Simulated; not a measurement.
Relaxation of CH$_{9}$NSSi (13 atoms, charge 0, multiplicity 1), to a largest force component of 0.03 eV/Å in at most 50 steps.

Method: RKS B3LYP-D4/def2-SVP.

```xyz
13
Properties=species:S:1:pos:R:3
Si -0.360 0.485 -0.667
C 0.474 -1.702 1.496
H -1.530 -0.336 -0.281
H 0.916 -0.250 -0.838
N -0.712 1.162 -2.221
H 0.302 -0.650 1.701
S -0.178 1.872 0.989
H -0.201 -2.070 0.715
H 1.515 -1.848 1.175
H 0.301 -2.281 2.415
H 0.028 1.618 -2.749
H -1.591 1.656 -2.355
H 1.036 2.346 0.622
```

Problem. Where does it end, and by what steps?

Solution. The forces met the threshold. After 7 steps the energy has fallen by 0.142 eV; H6 moved furthest, 0.39 Å.

```
step  energy less start (eV)  largest force component (eV/Å)  accepted
   0                  0.0000                           0.765       yes
   1                 -0.1161                           0.171       yes
   2                 -0.1315                           0.199       yes
   3                 -0.1223                           0.634        no
   4                 -0.1393                           0.058       yes
   5                 -0.1395                           0.180       yes
   6                 -0.1423                           0.032       yes
   7                 -0.1424                           0.028       yes
```

```xyz
13
Properties=species:S:1:pos:R:3
Si -0.470 0.640 -0.849
C 0.598 -1.947 1.751
H -1.650 -0.188 -0.488
H 0.777 -0.157 -0.987
N -0.745 1.371 -2.390
H 0.519 -0.869 1.948
S -0.286 1.954 0.880
H -0.156 -2.239 1.006
H 1.601 -2.179 1.363
H 0.427 -2.507 2.682
H 0.039 1.756 -2.908
H -1.583 1.924 -2.549
H 0.931 2.442 0.542
```

Whether the end is a true minimum wasn't checked by a vibrational analysis.

Run time: 15 s on 2 threads of Intel(R) Xeon(R) 6975P-C (Granite Rapids), on a shared host, peak memory 0.26 GiB.
